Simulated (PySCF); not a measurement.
# Does the structure fit the spectrum?

A compound C₄H₁₂O₂Si₃ gives the data below (simulated from a calculation) and was assigned the structure `C#C[Si@@]([SiH3])(OC)O[SiH2]C`.

¹³C{¹H} NMR (computed): δ 106.8 (C), 86.4 (C), 5.5 (CH3), 1.0 (CH3).

¹H NMR (500 MHz, computed): δ 5.36 (m, 1H), 5.21 (m, 1H), 5.17 (s, 3H), 4.62 (s, 1H), 2.05 (s, 3H), 0.46 (m, 3H).

Level of theory: GFN2-xTB geometry, PBE0/pcSseg-1 with gauge-including orbitals, in PySCF 2.14.0 with density-fitted response routines (no solvent model, one conformer, fast rotation and ring inversion assumed for equivalent nuclei, non-relativistic).

Scale: TMS for ¹H (31.72 ppm) and ¹³C (186.93 ppm) (reference shieldings calculated alike).

Problem. Compare with the shifts computed for the proposed structure, pairing carbons in order of shift.

Solution. Atoms are numbered as in `[CH:1]#[C:2][Si@@:3]([SiH3:4])([O:5][CH3:6])[O:7][SiH2:8][CH3:9]`. Each H is labelled by its parent atom.

```
atom  computed for proposal  given list  difference
  C1                  100.0       106.8        -6.8
  C2                   91.1        86.4        +4.7
  C6                   50.4         5.5       +44.9
  C9                    0.6         1.0        -0.4
```

The rms difference is 22.8 ppm and the largest +44.9 ppm at C6 (methyl carbon bonded to O). The carbon types in order of shift don't match either: CH, C, CH3, CH3 for the proposal against C, C, CH3, CH3 in the data. The proposal doesn't fit.

Problem. Which isomer fits?

Solution. `InChI=1S/C4H12O2Si3/c1-3-4-9(5-7)6-8-2/h9H,8H2,1-2,7H3/t9-/m1/s1`.

Carbon types of the structure: 2 × C, 2 × CH3, leaving 6 H on heteroatoms. δC 106.8, 86.4: alkyne carbon. δC 5.5: propargylic methyl carbon; saturated and bonded to C and H only. δC 1.0: methyl carbon bonded to Si; an electropositive neighbour leaves it electron-rich and shielded. δH 0.46: hydrogen on a methyl carbon bonded to Si; an electropositive neighbour shields it, as in TMS itself.

The data come from this structure; uniqueness wasn't tested.

Shifts are as computed. Against solution values, carbons near 30 ppm lie about +3 ppm off and those near 130 ppm about +5 ppm. Of 1309 compounds with measured shifts, 239 miss one by over three times the rms of a fit or turn the order of signals round; such compounds aren't used in these exercises. Multiplicities follow the n + 1 count of equivalent neighbours, as no J values were calculated; m marks all less simple cases, F and P coupling included.

Of two timed runs behind this (PBE0/pcSseg-1 NMR shielding; inputs of 21 atoms), the shorter took 99 s of wall time and the longer 2.1 min, on one thread of Arm Neoverse N1. The hosts were shared with other jobs.
